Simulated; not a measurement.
Born–Oppenheimer molecular dynamics of ClFGeH₂ (5 atoms, charge 0, multiplicity 1). It starts at the highest image of a converged band. Of that band: Neighbouring images differ by up to 1.7 eV, so the band resolves the path poorly. A vibrational analysis at the climbing image gives one clearly imaginary mode, 1354i cm⁻¹: a first-order saddle point.

Method: RKS B3LYP-D4/def2-TZVP.

| Property | Result |
| --- | --- |
| ensemble | NVE (velocity Verlet) |
| time step | 0.5 fs |
| steps asked | 200 |
| starting velocities drawn for | 100 K |
| seed | 11854 |

Frames 5 fs apart, positions in Å, forces in eV/Å.

Velocities at 0.0 fs (Å/ps):

```
Ge -0.08 -0.16 0.22
H 10.02 -2.13 -18.90
F -1.19 0.46 0.38
H 14.38 -1.60 -5.50
Cl 0.10 0.18 0.04
```

```xyz
5
Properties=species:S:1:pos:R:3:forces:R:3 time_fs=0.0 energy_less_start_eV=0.000 T=100
Ge -0.268 0.057 0.344 -0.01 0.00 0.01
H 0.983 -0.053 1.398 0.00 0.00 0.01
F 1.771 -0.039 0.366 0.01 0.00 0.00
H -0.556 1.194 -0.672 0.00 0.00 -0.01
Cl -0.930 -1.706 -0.729 0.00 0.00 0.00
5
Properties=species:S:1:pos:R:3:forces:R:3 time_fs=5.0 energy_less_start_eV=-0.042 T=208
Ge -0.269 0.056 0.345 -1.30 0.26 -0.11
H 1.069 -0.065 1.312 0.89 -0.02 0.00
F 1.766 -0.037 0.368 0.45 -0.09 0.38
H -0.485 1.187 -0.704 -0.02 -0.02 -0.11
Cl -0.930 -1.705 -0.729 -0.02 -0.12 -0.16
5
Properties=species:S:1:pos:R:3:forces:R:3 time_fs=10.0 energy_less_start_eV=-0.346 T=990
Ge -0.274 0.056 0.346 -2.54 0.74 0.38
H 1.353 -0.083 1.229 0.46 -0.11 1.39
F 1.768 -0.036 0.375 2.03 -0.09 -1.08
H -0.416 1.171 -0.763 0.09 -0.15 -0.23
Cl -0.929 -1.705 -0.730 -0.04 -0.39 -0.47
5
Properties=species:S:1:pos:R:3:forces:R:3 time_fs=15.0 energy_less_start_eV=-0.565 T=1556
Ge -0.287 0.059 0.348 -1.63 1.04 0.66
H 1.771 -0.122 1.378 0.11 0.22 -2.66
F 1.790 -0.036 0.373 1.41 -0.39 2.48
H -0.326 1.120 -0.865 0.14 -0.29 0.04
Cl -0.929 -1.708 -0.734 -0.03 -0.58 -0.52
5
Properties=species:S:1:pos:R:3:forces:R:3 time_fs=20.0 energy_less_start_eV=-0.771 T=2090
Ge -0.306 0.065 0.352 -1.37 0.98 0.45
H 2.189 -0.134 1.200 0.92 -0.30 2.33
F 1.834 -0.040 0.386 0.31 0.15 -2.56
H -0.204 1.004 -0.963 0.15 -0.17 0.18
Cl -0.929 -1.714 -0.742 -0.01 -0.64 -0.40
5
Properties=species:S:1:pos:R:3:forces:R:3 time_fs=25.0 energy_less_start_eV=-0.730 T=1984
Ge -0.329 0.074 0.358 -0.84 0.58 0.12
H 2.636 -0.160 1.065 -2.55 0.31 -2.08
F 1.891 -0.045 0.395 3.37 -0.44 1.94
H -0.050 0.851 -1.021 0.06 0.11 0.17
Cl -0.930 -1.725 -0.752 -0.03 -0.56 -0.15
5
Properties=species:S:1:pos:R:3:forces:R:3 time_fs=30.0 energy_less_start_eV=-0.840 T=2264
Ge -0.355 0.085 0.363 -0.47 0.19 -0.39
H 2.806 -0.163 0.718 2.15 -0.37 0.89
F 1.974 -0.053 0.413 -1.52 0.24 -0.85
H 0.117 0.721 -1.034 -0.11 0.29 0.25
Cl -0.930 -1.740 -0.763 -0.06 -0.34 0.10
5
Properties=species:S:1:pos:R:3:forces:R:3 time_fs=35.0 energy_less_start_eV=-0.846 T=2278
Ge -0.383 0.097 0.368 -0.13 -0.17 -0.64
H 3.021 -0.193 0.448 -1.94 0.19 -0.04
F 2.062 -0.061 0.427 2.37 -0.31 0.23
H 0.258 0.658 -0.992 -0.26 0.34 0.18
Cl -0.931 -1.757 -0.774 -0.04 -0.04 0.27
5
Properties=species:S:1:pos:R:3:forces:R:3 time_fs=40.0 energy_less_start_eV=-0.901 T=2419
Ge -0.411 0.108 0.371 -0.05 -0.48 -0.50
H 3.054 -0.219 0.119 -1.50 0.19 0.46
F 2.166 -0.072 0.447 1.76 -0.31 -0.22
H 0.340 0.674 -0.911 -0.26 0.31 -0.09
Cl -0.932 -1.774 -0.783 0.05 0.29 0.34
5
Properties=species:S:1:pos:R:3:forces:R:3 time_fs=45.0 energy_less_start_eV=-0.958 T=2567
Ge -0.440 0.118 0.372 -0.02 -0.60 -0.37
H 2.952 -0.232 -0.116 1.18 -0.30 -1.18
F 2.280 -0.084 0.465 -1.11 0.20 1.37
H 0.360 0.762 -0.846 -0.23 0.13 -0.17
Cl -0.932 -1.789 -0.789 0.17 0.57 0.36
5
Properties=species:S:1:pos:R:3:forces:R:3 time_fs=50.0 energy_less_start_eV=-0.862 T=2326
Ge -0.468 0.126 0.371 0.09 -0.54 -0.35
H 2.814 -0.253 -0.414 -1.49 0.53 3.05
F 2.397 -0.097 0.488 1.37 -0.60 -2.96
H 0.323 0.880 -0.818 -0.23 -0.14 -0.07
Cl -0.932 -1.801 -0.793 0.26 0.75 0.33
5
Properties=species:S:1:pos:R:3:forces:R:3 time_fs=55.0 energy_less_start_eV=-0.929 T=2499
Ge -0.496 0.131 0.370 -0.09 -0.57 -0.18
H 2.525 -0.219 -0.384 0.08 -0.32 -2.81
F 2.520 -0.114 0.495 -0.22 0.30 2.76
H 0.235 0.968 -0.810 -0.08 -0.27 -0.10
Cl -0.929 -1.807 -0.795 0.31 0.87 0.32
```

Of the whole run (100 fs, mean temperature of the second half 2124 K): The conserved energy stayed within 0.57 meV per atom of its start (net change 0.14 meV per atom), so the integration is sound. The kinetic energy rose, since the run started high on the potential surface and went downhill. It ends in pieces (ClGeH + FH), so much of that is their flight and rotation, not heat. A run of 0.1 ps of so small a system gives no equilibrium averages. The orbitals stay closed-shell, which can raise the energy where a bond breaks towards radicals; this wasn't checked here.

Time of the run: 3.4 min on 4 threads of Arm Neoverse V2 (shared host), peak memory 0.25 GiB.
